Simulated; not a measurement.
An input meant for Sn₄O₈²⁺ (charge 2, singlet; atoms displaced at random, 0.08 Å in each coordinate).

```yaml
crystal:
  periodic: [false, false, false]
  atoms:
    - {symbol: Sn, position_ang: [0.781781, -2.424718, -0.106996]}
    - {symbol: Sn, position_ang: [-0.181062, 0.432806, -2.085390]}
    - {symbol: Sn, position_ang: [1.451414, 0.632991, 1.791879]}
    - {symbol: Sn, position_ang: [-1.914140, -0.905470, 0.601368]}
    - {symbol: O, position_ang: [-0.708098, -1.402784, -0.833975]}
    - {symbol: O, position_ang: [0.312338, 1.445519, 0.103953]}
    - {symbol: O, position_ang: [-2.215876, 0.832338, -0.950946]}
    - {symbol: O, position_ang: [2.385969, -0.947393, -0.635799]}
    - {symbol: O, position_ang: [-1.996199, 2.252164, -0.200734]}
    - {symbol: O, position_ang: [2.883398, -0.006712, 0.147721]}
    - {symbol: O, position_ang: [-1.090282, 1.444332, 0.794331]}
    - {symbol: O, position_ang: [0.254409, -1.269451, 1.432582]}
basis:
  gaussian: {orbitals: STO-3G}
total_charge: 2
hamiltonian: {xc: {name: HF}}
correlation: {active_space: {window: {electrons: 3, orbitals: 2}}}
scf: {omitted_lower_state_checks: [starts]}
output: {forces: true}
```

```sh
$ dft run in.yaml --threads 4 --pin off --events-out ev --progress --plain --max-ram 6963MiB
```

Shortened log:

```
Functional definition: HF
2097 factors; integrals over basis functions are off by at most 3.5e-5 eV
mean field evaluation 1: about -665120.2120 eV, gradient 5.5e1 eV
mean field evaluation 2: about -665121.0089 eV, gradient 5.5e1 eV
mean field evaluation 4: about -665135.9397 eV, gradient 2.2e1 eV
mean field evaluation 8: about -665138.9269 eV, gradient 1.3e0 eV
mean field -665138.99068532 eV, -24443.4070602850 hartree, gradient 2.7e-6 eV, S^2 0.000000; 0 other end points of the search recorded, 0 dependent functions left out
reference -665138.99068532 eV, -24443.4070602850 hartree; 131, 131 occupied and 17, 17 virtual orbitals, 2097 factors
Error: 3 electrons in 2 orbitals form no window around the highest filled level of the reference
```

Problem. What is wrong with this run?

Solution. The active space doesn't fit the electrons. The run stopped with an error.

The calculation behind this (12 atoms in its input) lasted 4.2 s of wall time on 4 threads of AMD EPYC 9R45. The host was shared, and the program was a development build.
